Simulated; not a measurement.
Reactions of H$_{4}$SSeSi, SMILES `S[SiH2][SeH]`.

Calculated with an electronic-structure code (gas phase, PBE0-D4/def2-TZVP geometries, no zero-point term in ΔE). CBS: MP2 limit from def2 TZ/QZ plus the TZ coupled-cluster correction, frozen cores. This one scheme is used for every species, atoms too. Functionals use def2-TZVPP. Open shells (•) are unrestricted, without spin–orbit coupling. Spin–orbit coupling would lower the free atoms: a little for S, Si; clearly for Se. Elements past krypton have def2 core potentials. For Ga, Se, Sn outer-core shells are correlated without core-valence functions, so the limit isn't a true one: a few kJ/mol of doubt a bond, and 10 to 20 or more in all where bonds break to atoms. Scalar relativity is left out up to krypton. Each species was taken in one conformer, which may not be the lowest.

```json
{"reaction": "`S[SiH2][SeH]` → 4 H• + S• + Se• + Si•", "CCSD(T)/CBS(def2) (kJ/mol)": "1988"}
{"reaction": "`S[SiH2][SeH]` + `N[SiH](F)S` → `N[SiH2][SeH]` + `F[SiH](S)S`", "CCSD(T)/CBS(def2) (kJ/mol)": "?"}
{"reaction": "`S[SiH2][SeH]` + `[CH3][GaH][F]` → `[CH3][Ga]([F])[SeH]` + `[SiH3]S`", "CCSD(T)/CBS(def2) (kJ/mol)": "-47"}
{"reaction": "`S[SiH2][SeH]` + H₂ → `[SiH3][SeH]` + H₂S", "CCSD(T)/CBS(def2) (kJ/mol)": "41"}
{"reaction": "`S[SiH2][SeH]` + `FCO[SiH3]` → `[SiH3]S` + `FCO[SiH2][SeH]`", "CCSD(T)/CBS(def2) (kJ/mol)": "-9"}
{"reaction": "`S[SiH2][SeH]` + `CCCCSC` → `CCC[SiH2]S` + `CSC[SeH]`", "CCSD(T)/CBS(def2) (kJ/mol)": "72"}
{"reaction": "`S[SiH2][SeH]` + `C=C(F)C(C)O` → `C=C(F)[SiH2][SeH]` + `CC(O)S`", "CCSD(T)/CBS(def2) (kJ/mol)": "94"}
{"reaction": "`S[SiH2][SeH]` + `CC(=N)C[SeH]` → `S[SiH2]C[SeH]` + `CC(=N)[SeH]`", "CCSD(T)/CBS(def2) (kJ/mol)": "?"}
{"reaction": "`S[SiH2][SeH]` + `OC[O][SnH3]` → `OCO[SiH2]S` + `[SeH][SnH3]`", "CCSD(T)/CBS(def2) (kJ/mol)": "-105"}
{"reaction": "`S[SiH2][SeH]` + `[OH][AlH][AlH2]` → `[OH][AlH][SiH2][SeH]` + `[AlH2][SH]`", "CCSD(T)/CBS(def2) (kJ/mol)": "?"}
```

Question: Fill in the missing values. (Best estimate.)

Answer: The calculation gave: `S[SiH2][SeH]` + `N[SiH](F)S` → `N[SiH2][SeH]` + `F[SiH](S)S`: +15.5 kJ/mol; `S[SiH2][SeH]` + `CC(=N)C[SeH]` → `S[SiH2]C[SeH]` + `CC(=N)[SeH]`: +66.5 kJ/mol; `S[SiH2][SeH]` + `[OH][AlH][AlH2]` → `[OH][AlH][SiH2][SeH]` + `[AlH2][SH]`: -71.6 kJ/mol.

Largest T1 diagnostic: 0.013, for `OC[O][SnH3]`.

Wall times of runs on species here (2 to 18 atoms): PBE0-D4/def2-TZVPP single point (27 runs), 0.05 to 5.5 s each on 2 to 4 threads, plus one NVIDIA H100 GPU for 2 of the runs; PBE0-D4/def2-TZVP relaxation (27 runs), 0.15 s to 2.3 min each on 2 to 4 threads, plus one NVIDIA H100 GPU for 3 of the runs; CCSD(T)/def2-TZVPP single point (27 runs), 0.1 s to 7.7 min each on 2 to 4 threads, plus one NVIDIA H100 GPU for 3 of the runs; PBE0-D4/def2-TZVP vibrational analysis (18 runs), 0.15 s to 2.9 min each on 2 to 4 threads, plus one NVIDIA H100 GPU for one of the runs. They ran on various AMD EPYC, Arm Neoverse and Intel Xeon processors (where recorded). Some hosts and some GPUs were shared with other jobs. The program was a development build.
